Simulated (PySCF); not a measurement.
# FrSe: frontier orbitals

UHF at R = 3.268 Å; basis Fr cc-pVTZ-X2C, Se cc-pVTZ-DK; spin-free X2C with a Gaussian nucleus; PySCF 2.14. State: ²Π (doublet), unpaired electrons π ↑. Only the outer orbitals are listed, counted within each symmetry.

```json
{"spin": "α", "orbital": "20σ", "occ.": "1", "ε (eV)": "-36.73", "on Fr (%)": "100", "main shells (%)": "100 Fr s"}
{"spin": "α", "orbital": "21σ", "occ.": "1", "ε (eV)": "-21.67", "on Fr (%)": "4", "main shells (%)": "96 Se s"}
{"spin": "α", "orbital": "12π", "occ.": "1", "ε (eV)": "-17.07", "on Fr (%)": "100", "main shells (%)": "100 Fr p"}
{"spin": "α", "orbital": "12π", "occ.": "1", "ε (eV)": "-17.03", "on Fr (%)": "100", "main shells (%)": "100 Fr p"}
{"spin": "α", "orbital": "22σ", "occ.": "1", "ε (eV)": "-16.82", "on Fr (%)": "95", "main shells (%)": "95 Fr p"}
{"spin": "α", "orbital": "13π", "occ.": "1", "ε (eV)": "-8.65", "on Fr (%)": "3", "main shells (%)": "97 Se p"}
{"spin": "α", "orbital": "23σ", "occ.": "1", "ε (eV)": "-7.17", "on Fr (%)": "9", "main shells (%)": "91 Se p"}
{"spin": "α", "orbital": "13π", "occ.": "1", "ε (eV)": "-7.03", "on Fr (%)": "5", "main shells (%)": "95 Se p"}
{"spin": "α", "orbital": "24σ", "occ.": "0", "ε (eV)": "-0.25", "on Fr (%)": "99", "main shells (%)": "70 Fr s, 28 Fr p"}
{"spin": "α", "orbital": "14π", "occ.": "0", "ε (eV)": "0.22", "on Fr (%)": "100", "main shells (%)": "91 Fr p, 9 Fr d"}
{"spin": "α", "orbital": "14π", "occ.": "0", "ε (eV)": "0.24", "on Fr (%)": "100", "main shells (%)": "90 Fr p, 10 Fr d"}
{"spin": "β", "orbital": "20σ", "occ.": "1", "ε (eV)": "-36.73", "on Fr (%)": "100", "main shells (%)": "100 Fr s"}
{"spin": "β", "orbital": "21σ", "occ.": "1", "ε (eV)": "-19.31", "on Fr (%)": "12", "main shells (%)": "88 Se s, 11 Fr p"}
{"spin": "β", "orbital": "12π", "occ.": "1", "ε (eV)": "-17.05", "on Fr (%)": "100", "main shells (%)": "100 Fr p"}
{"spin": "β", "orbital": "12π", "occ.": "1", "ε (eV)": "-17.04", "on Fr (%)": "100", "main shells (%)": "100 Fr p"}
{"spin": "β", "orbital": "22σ", "occ.": "1", "ε (eV)": "-16.67", "on Fr (%)": "88", "main shells (%)": "87 Fr p, 10 Se s"}
{"spin": "β", "orbital": "23σ", "occ.": "1", "ε (eV)": "-6.66", "on Fr (%)": "10", "main shells (%)": "90 Se p"}
{"spin": "β", "orbital": "13π", "occ.": "1", "ε (eV)": "-6.51", "on Fr (%)": "6", "main shells (%)": "94 Se p"}
{"spin": "β", "orbital": "24σ", "occ.": "0", "ε (eV)": "-0.24", "on Fr (%)": "99", "main shells (%)": "70 Fr s, 29 Fr p"}
{"spin": "β", "orbital": "13π", "occ.": "0", "ε (eV)": "0.22", "on Fr (%)": "100", "main shells (%)": "92 Fr p"}
{"spin": "β", "orbital": "14π", "occ.": "0", "ε (eV)": "0.24", "on Fr (%)": "100", "main shells (%)": "90 Fr p, 10 Fr d"}
```

Question: Which are the highest filled and the lowest empty level, where do they sit, and how wide is the gap?

Answer: Highest filled β 13π at -6.51 eV (in %: 94 Se p); lowest empty α 24σ at -0.25 eV (in %: 70 Fr s, 28 Fr p); the gap at UHF is 6.26 eV.

- bond order (Mayer): 0.57
- ⟨S²⟩: 0.760
- charge on Fr (Mulliken, basis-dependent): 0.69
- charge on Fr (Löwdin, basis-dependent): 0.34
- dipole moment (positive dipole means Fr(−)Se(+)): -11.51 D
- polarisability along the bond: 88.2 bohr³
- polarisability across the bond: 53.9 bohr³

Spin–orbit coupling is left out, which matters for elements this heavy, above all for dissociation energies. The state is the lowest determinant that a PBE0 search found; another state may lie lower at other levels.
